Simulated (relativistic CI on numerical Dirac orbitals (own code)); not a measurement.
Level scheme of Pa16+

Computed by Dirac-Coulomb-Breit CI, orbitals from a KLI potential per configuration, a model potential for QED, unscaled Slater integrals (own radial code, finite nucleus).

Configuration list (outside the closed core [Kr] 4d10): 4f¹⁴5s²5p⁶5d⁷, 4f¹⁴5s²5p⁶5d⁶5f, 4f¹⁴5s²5p⁵5d⁸, 4f¹⁴5s²5p⁶5d⁶6s, 4f¹⁴5s²5p⁶5d⁶5g, 4f¹⁴5s²5p⁶5d⁶6p, 4f¹⁴5s5p⁶5d⁸, 4f¹⁴5s²5p⁵5d⁷5f, 4f¹⁴5s²5p⁶5d⁵5f6s, 4f¹⁴5s²5p⁶5d⁵6s6p, 4f¹⁴5s²5p⁶5d⁶6d, 4f¹⁴5s²5p⁵5d⁷5g, 4f¹⁴5s5p⁶5d⁷5f, 4f¹⁴5s²5p⁶5d⁶7s, 4f¹⁴5s²5p⁵5d⁷6s, 4f¹⁴5s²5p⁶5d⁶6f, 4f¹⁴5s²5p⁶5d⁶7p, 4f¹⁴5s²5p⁶5d⁶8s, 4f¹⁴5s²5p⁶5d⁶7f, 4f¹³5s²5p⁶5d⁸, 4f¹⁴5p⁶5d⁸6p, 4f¹⁴5s²5p⁶5d⁵6s², 4f¹⁴5s²5p⁶5d⁴5f6s², 4f¹⁴5s²5p⁶5d⁴5g6s², 4f¹⁴5s²5p⁶5d⁴6s²6p, 4f¹⁴5p⁶5d⁹, 4f¹⁴5p⁵5d¹⁰, 4f¹⁴5p⁶5d⁸6s, 4f¹⁴5p⁵5d⁹6s. Double excitations out of closed p, d and f shells are left out; levels of such configurations are missing from the list, as are those of other unlisted configurations, and high levels can miss mixing partners. These lack a partner that the ground configuration has and come out too high: 4f¹⁴5s²5p⁵5d⁷5f, 4f¹⁴5s²5p⁵5d⁷5g, 4f¹³5s²5p⁶5d⁸.

The lowest level is 4f¹⁴5s²5p⁶5d⁷ ⁴F9/2, with 65 % of that term; Hund's rules for 4f¹⁴5s²5p⁶5d⁷ give ⁴F with J = 9/2, in agreement.

| No. | Configuration | Term | J | E (cm⁻¹) | % | Lifetime (s) | jj configuration (%) |
| --- | --- | --- | --- | --- | --- | --- | --- |
| 1 | 4f¹⁴5s²5p⁶5d⁷ | ⁴F | 9/2 | 0 | 65 |  | 5d5/2^3 (96) |
| 2 | 4f¹⁴5s²5p⁶5d⁷ | ²P | 3/2 | 21962 | 48 |  | 5d5/2^3 (97) |
| 3 | 4f¹⁴5s²5p⁶5d⁷ | ²D | 5/2 | 33763 | 45 | 9.80e-01 | 5d5/2^3 (91) |
| 4 | 4f¹⁴5s²5p⁶5d⁷ | ⁴F | 7/2 | 62162 | 88 | 1.56e-04 | 5d3/2^3 5d5/2^4 (97) |
| 5 | 4f¹⁴5s²5p⁶5d⁷ | ²H | 9/2 | 76272 | 35 | 2.21e-04 | 5d3/2^3 5d5/2^4 (95) |
| 6 | 4f¹⁴5s²5p⁶5d⁷ | ⁴F | 3/2 | 79091 | 37 | 2.12e-04 | 5d3/2^3 5d5/2^4 (97) |
| 7 | 4f¹⁴5s²5p⁶5d⁷ | ⁴P | 5/2 | 80973 | 59 | 3.58e-04 | 5d3/2^3 5d5/2^4 (93) |
| 8 | 4f¹⁴5s²5p⁶5d⁷ | ⁴P | 1/2 | 86104 | 54 | 2.15e-04 | 5d3/2^3 5d5/2^4 (98) |
| 9 | 4f¹⁴5s²5p⁶5d⁷ | ²H | 11/2 | 90030 | 99 | 2.52e-03 | 5d3/2^3 5d5/2^4 (99) |
| 10 | 4f¹⁴5s²5p⁶5d⁷ | ²G | 7/2 | 99609 | 53 | 8.56e-04 | 5d3/2^3 5d5/2^4 (93) |
| 11 | 4f¹⁴5s²5p⁶5d⁷ | ²F | 5/2 | 109466 | 69 | 5.49e-04 | 5d3/2^3 5d5/2^4 (93) |
| 12 | 4f¹⁴5s²5p⁶5d⁷ | ²D | 3/2 | 137594 | 58 | 1.61e-04 | 5d3/2^3 5d5/2^4 (60) |
| 13 | 4f¹⁴5s²5p⁶5d⁷ | ⁴F | 5/2 | 141008 | 51 | 6.71e-05 | 5d3/2^2 5d5/2^5 (94) |
| 14 | 4f¹⁴5s²5p⁶5d⁷ | ²P | 3/2 | 148471 | 33 | 1.15e-04 | 5d3/2^2 5d5/2^5 (64) |
| 15 | 4f¹⁴5s²5p⁶5d⁷ | ²H | 9/2 | 155014 | 60 | 1.30e-04 | 5d3/2^2 5d5/2^5 (98) |
| 16 | 4f¹⁴5s²5p⁶5d⁷ | ²P | 1/2 | 155409 | 54 | 1.16e-04 | 5d3/2^2 5d5/2^5 (98) |
| 17 | 4f¹⁴5s²5p⁶5d⁷ | ²F | 7/2 | 162137 | 55 | 1.27e-04 | 5d3/2^2 5d5/2^5 (91) |
| 18 | 4f¹⁴5s²5p⁶5d⁷ | ²D | 5/2 | 205522 | 76 | 7.33e-05 | 5d3/2^2 5d5/2^5 (95) |
| 19 | 4f¹⁴5s²5p⁶5d⁷ | ²D | 3/2 | 231424 | 61 | 4.12e-05 | 5d3/2 5d5/2^6 (93) |
| 20 | 5d⁶(5D)6s | ⁶D | 9/2 | 688069 | 49 | 7.56e-07 | 5d5/2^2 6s (88) |
| 21 | 5d⁶(5D)6s | ⁴D | 7/2 | 703435 | 26 | 1.78e-07 | 5d5/2^2 6s (93) |
| 22 | 5d⁶(3P)6s | ⁴P | 5/2 | 704403 | 43 | 4.08e-07 | 5d5/2^2 6s (89) |
| 23 | 5d⁶(3P)6s | ²P | 3/2 | 713382 | 26 | 2.21e-07 | 5d5/2^2 6s (91) |
| 24 | 5d⁶(3P)6s | ⁴P | 1/2 | 731793 | 36 | 3.62e-07 | 5d5/2^2 6s (71) |
| 25 | 5d⁶(5D)6s | ⁶D | 7/2 | 742808 | 67 | 5.62e-07 | 5d3/2^3 5d5/2^3 6s (87) |
| 26 | 5d⁶(5D)6s | ⁶D | 9/2 | 752151 | 34 | 3.85e-07 | 5d3/2^3 5d5/2^3 6s (86) |
| 27 | 5d⁶(5D)6s | ⁶D | 3/2 | 756348 | 43 | 2.72e-07 | 5d3/2^3 5d5/2^3 6s (87) |
| 28 | 5d⁶(5D)6s | ⁴D | 5/2 | 758852 | 45 | 1.52e-07 | 5d3/2^3 5d5/2^3 6s (91) |
| 29 | 5d⁶(5D)6s | ⁴D | 7/2 | 763014 | 45 | 1.55e-07 | 5d3/2^3 5d5/2^3 6s (98) |
| 30 | 5d⁶(5D)6s | ⁴D | 1/2 | 763567 | 50 | 1.71e-07 | 5d3/2^3 5d5/2^3 6s (87) |
| 31 | 5d⁶(3G)6s | ⁴G | 11/2 | 766163 | 53 | 3.82e-07 | 5d3/2^3 5d5/2^3 6s (99) |
| 32 | 5d⁶(3H)6s | ⁴H | 13/2 | 768343 | 74 | 3.11e-07 | 5d3/2^3 5d5/2^3 6s (98) |
| 33 | 5d⁶(3G)6s | ²G | 9/2 | 777392 | 42 | 1.69e-07 | 5d3/2^3 5d5/2^3 6s (96) |
| 34 | 5d⁶(3H)6s | ²H | 11/2 | 779099 | 52 | 1.70e-07 | 5d3/2^3 5d5/2^3 6s (99) |
| 35 | 5d⁶(3F)6s | ⁴F | 5/2 | 780921 | 36 | 2.58e-07 | 5d3/2^3 5d5/2^3 6s (86) |
| 36 | 5d⁶(3F)6s | ⁴F | 3/2 | 782570 | 53 | 2.22e-07 | 5d3/2^3 5d5/2^3 6s (95) |
| 37 | 5d⁶(3D)6s | ⁴D | 7/2 | 783059 | 29 | 2.38e-07 | 5d3/2^3 5d5/2^3 6s (95) |
| 38 | 5d⁶(3G)6s | ⁴G | 5/2 | 786240 | 24 | 2.08e-07 | 5d3/2^3 5d5/2^3 6s (93) |
| 39 | 5d⁶(3D)6s | ⁴D | 3/2 | 799067 | 46 | 3.46e-07 | 5d3/2^3 5d5/2^3 6s (83) |
| 40 | 5d⁶(3P)6s | ⁴P | 1/2 | 800881 | 67 | 2.54e-07 | 5d3/2^3 5d5/2^3 6s (84) |
| 41 | 5d⁶(3D)6s | ⁴D | 5/2 | 801546 | 31 | 2.35e-07 | 5d3/2^3 5d5/2^3 6s (71) |
| 42 | 5d⁶(1G)6s | ²G | 9/2 | 804592 | 41 | 2.26e-07 | 5d3/2^3 5d5/2^3 6s (87) |
| 43 | 5d⁶(1G)6s | ²G | 7/2 | 806885 | 41 | 2.47e-07 | 5d3/2^3 5d5/2^3 6s (89) |
| 44 | 5d⁶(3D)6s | ⁴D | 1/2 | 807659 | 42 | 1.77e-07 | 5d3/2^3 5d5/2^3 6s (70) |
| 45 | 5d⁶(1F)6s | ²F | 7/2 | 811694 | 43 | 1.96e-07 | 5d3/2^3 5d5/2^3 6s (92) |

Energies count from the lowest computed level; lifetimes are radiative, by E1, M1, E2, M2, E3 decay to levels of this space only; some are left blank where a channel outside the calculation adds to the decay or the decay crosses a small, uncertain gap. Percentages are summed over parent terms; the parents shown are those of the largest component, closed shells are left out there. Filled j subshells are mostly left out of the jj labels.

The mean weight of the leading LS term, summed over parents, in these 45 levels is 50 %, and that of the leading jj configuration (from the same eigenvectors) 90 %, so jj coupling describes them better and the LS labels are nominal.

At this charge energies of transitions that change n are usually good to better than 1 %, and those within a shell (Δn = 0) to a few per cent. Terms inside the open d or f shell come out 10 to 20 % too wide with unscaled integrals.

LS names give the leading component of a level, which can be under half, so a name can repeat, a term be missing and a line seem to break the LS rules.

The run behind this took 14 s on one thread of Intel Xeon Platinum 8259CL (Skylake/Cascade Lake). The host was shared with other jobs.
